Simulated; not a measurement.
**Nudged elastic band run: AlCl₃H**

The input (input.yaml):

```yaml
crystal:
  periodic: [false, false, false]
  atoms:
    - { symbol: Al, position_ang: [-0.287066, -0.690202, -0.343879] }
    - { symbol: H, position_ang: [0.822205, 0.206395, 2.186285] }
    - { symbol: Cl, position_ang: [1.68134, 0.199574, -0.260125] }
    - { symbol: Cl, position_ang: [-1.872637, 0.547598, -1.041207] }
    - { symbol: Cl, position_ang: [-0.343841, -0.263364, 2.518924] }
magnetization:
  spin_polarized: true
  initial_magnetization: 1
basis:
  gaussian: { orbitals: def2-SVP }
hamiltonian:
  xc: b3lyp
neb:
  order_check: false
  images: 5
  f_tol: 0.03
  max_iterations: 60
  final_atoms:
    - { symbol: Al, position_ang: [0.01952005, 0.0737794, -0.30405905] }
    - { symbol: H, position_ang: [-0.0374657, -0.14160971, 2.37025916] }
    - { symbol: Cl, position_ang: [1.87719496, 0.00817437, -1.31001595] }
    - { symbol: Cl, position_ang: [-1.79412775, 0.30579371, -1.36427618] }
    - { symbol: Cl, position_ang: [-0.06512056, -0.24613677, 3.66809001] }
  initial_path:
    images:
      - { positions_ang: [[-0.287066, -0.690202, -0.343879], [0.822205, 0.206395, 2.186285], [1.68134, 0.199574, -0.260125], [-1.872637, 0.547598, -1.041207], [-0.343841, -0.263364, 2.518924]] }
      - { positions_ang: [[-0.18013393, -0.43892115, -0.22783507], [0.52612773, 0.09607105, 2.05808131], [1.79363788, 0.14217744, -0.51081893], [-1.85771406, 0.47566165, -1.09206798], [-0.28191661, -0.274988, 2.83263867]] }
      - { positions_ang: [[-0.07320187, -0.18764029, -0.11179114], [0.23005045, -0.0142529, 1.92987761], [1.90593576, 0.08478089, -0.76151285], [-1.84279112, 0.4037253, -1.14292896], [-0.21999222, -0.286612, 3.14635334]] }
      - { positions_ang: [[0.0337302, 0.06364056, 0.00425278], [-0.06602682, -0.12457685, 1.80167392], [2.01823363, 0.02738433, -1.01220678], [-1.82786818, 0.33178895, -1.19378994], [-0.15806783, -0.298236, 3.46006801]] }
      - { positions_ang: [[0.02899348, 0.06702017, -0.09851783], [-0.05650645, -0.13025447, 1.99120234], [1.97122074, 0.02098101, -1.1114765], [-1.81662137, 0.32312387, -1.25061869], [-0.12708541, -0.28086959, 3.52940868]] }
      - { positions_ang: [[0.02425677, 0.07039979, -0.20128844], [-0.04698608, -0.13593209, 2.18073075], [1.92420785, 0.01457769, -1.21074622], [-1.80537456, 0.31445879, -1.30744743], [-0.09610298, -0.26350318, 3.59874934]] }
      - { positions_ang: [[0.01952005, 0.0737794, -0.30405905], [-0.0374657, -0.14160971, 2.37025916], [1.87719496, 0.00817437, -1.31001595], [-1.79412775, 0.30579371, -1.36427618], [-0.06512056, -0.24613677, 3.66809001]] }
```

Run as:

```bash
$ dft run input.yaml --threads 2 --pin off --max-ram 3072MiB --backend cpu --events-out ev --progress --plain --runs-dir out
```

Output, in part (warnings, iteration lines, the closing report on the highest movable image, with atoms numbered from 0):

```
NEB end point (image 0): max|allowed force component| = 5.087e-3 eV/Å (the criterion of neb.relax_end_points is 1.000e-2)
NEB end point (image 6): max|allowed force component| = 9.044e-3 eV/Å (the criterion of neb.relax_end_points is 1.000e-2)
NEB iter   1: max|band force component| = 3.545e0 eV/Å  barrier→ = 0.8317 eV  barrier← = 0.5780 eV  Δτ_max = 0.2000 Å  (187 SCF iters)
NEB iter   2: max|band force component| = 1.350e0 eV/Å  barrier→ = 0.5706 eV  barrier← = 0.3168 eV  Δτ_max = 0.2000 Å  (140 SCF iters)
NEB iter   3: max|band force component| = 1.516e0 eV/Å  barrier→ = 0.6594 eV  barrier← = 0.4056 eV  Δτ_max = 0.1036 Å  (139 SCF iters)
NEB iter   4: max|band force component| = 9.941e-1 eV/Å  barrier→ = 0.5265 eV  barrier← = 0.2727 eV  Δτ_max = 0.1012 Å  (136 SCF iters)
NEB iter   5: max|band force component| = 5.190e-1 eV/Å  barrier→ = 0.3925 eV  barrier← = 0.1387 eV  CI = image 3  Δτ_max = 0.1991 Å  (138 SCF iters)
NEB iter   6: max|band force component| = 3.133e-1 eV/Å  barrier→ = 0.3225 eV  barrier← = 0.0687 eV  CI = image 3  Δτ_max = 0.1973 Å  (135 SCF iters)
NEB iter   7: max|band force component| = 3.055e-1 eV/Å  barrier→ = 0.2773 eV  barrier← = 0.0236 eV  CI = image 3  Δτ_max = 0.1908 Å  (135 SCF iters)
NEB iter   8: max|band force component| = 3.607e-1 eV/Å  barrier→ = 0.2515 eV  barrier← = -0.0023 eV  CI = image 4  Δτ_max = 0.0995 Å  (133 SCF iters)
NEB iter   9: max|band force component| = 2.446e-1 eV/Å  barrier→ = 0.2439 eV  barrier← = -0.0099 eV  CI = image 5  Δτ_max = 0.1945 Å  (132 SCF iters)
NEB iter  10: max|band force component| = 8.614e-1 eV/Å  barrier→ = 0.2497 eV  barrier← = -0.0041 eV  CI = image 5  Δτ_max = 0.1000 Å  (137 SCF iters)
NEB iter  11: max|band force component| = 9.639e-2 eV/Å  barrier→ = 0.2525 eV  barrier← = -0.0012 eV  CI = image 5  Δτ_max = 0.1718 Å  (130 SCF iters)
NEB iter  12: max|band force component| = 6.659e-2 eV/Å  barrier→ = 0.2535 eV  barrier← = -0.0003 eV  CI = image 5  Δτ_max = 0.0963 Å  (129 SCF iters)
NEB iter  13: max|band force component| = 3.841e-2 eV/Å  barrier→ = 0.2537 eV  barrier← = -0.0001 eV  CI = image 5  Δτ_max = 0.0306 Å  (126 SCF iters)
NEB iter  14: max|band force component| = 3.004e-2 eV/Å  barrier→ = 0.2537 eV  barrier← = -0.0001 eV  CI = image 5  Δτ_max = 0.0214 Å  (120 SCF iters)
NEB iter  15: max|band force component| = 1.304e-2 eV/Å  barrier→ = 0.2537 eV  barrier← = -0.0001 eV  CI = image 5  Δτ_max = 0.0000 Å  (245 SCF iters)
Total energy: -44171.64339539 eV, -1623.2779541655 hartree
Atom 0 at     0.019554     0.083845    -0.304964 Å, force    -0.000468     0.001481    -0.002014 eV/Å
Atom 1 at    -0.080349    -0.149302     2.372398 Å, force    -0.000274    -0.001203     0.012570 eV/Å
Atom 2 at     1.896706     0.046380    -1.275748 Å, force    -0.001889    -0.000527     0.001587 eV/Å
Atom 3 at    -1.775709     0.303415    -1.399186 Å, force     0.001570    -0.000570    -0.000528 eV/Å
Atom 4 at    -0.060200    -0.284337     3.667498 Å, force     0.001061     0.000819    -0.011614 eV/Å
Dipole moment:    -0.009097     0.012427    -0.101538 e Å
```

The forces met the threshold. The highest image is an end point: on this band no image between the ends rises above it. A vibrational analysis next to that end finds imaginary modes (53i cm⁻¹), so it isn't a minimum.

Final band:

| image | path coordinate (Å) | energy (eV) |
| --- | --- | --- |
| 0 | 0.00 | 0.000 |
| 1 | 0.79 | 0.047 |
| 2 | 1.59 | 0.080 |
| 3 | 2.38 | 0.135 |
| 4 | 3.18 | 0.231 |
| 5 | 3.97 | 0.254 |
| 6 | 4.03 | 0.254 |

Time of the run: 2.3 min on 2 threads of Arm Neoverse V2, with other jobs on the host, peak memory 0.23 GiB.
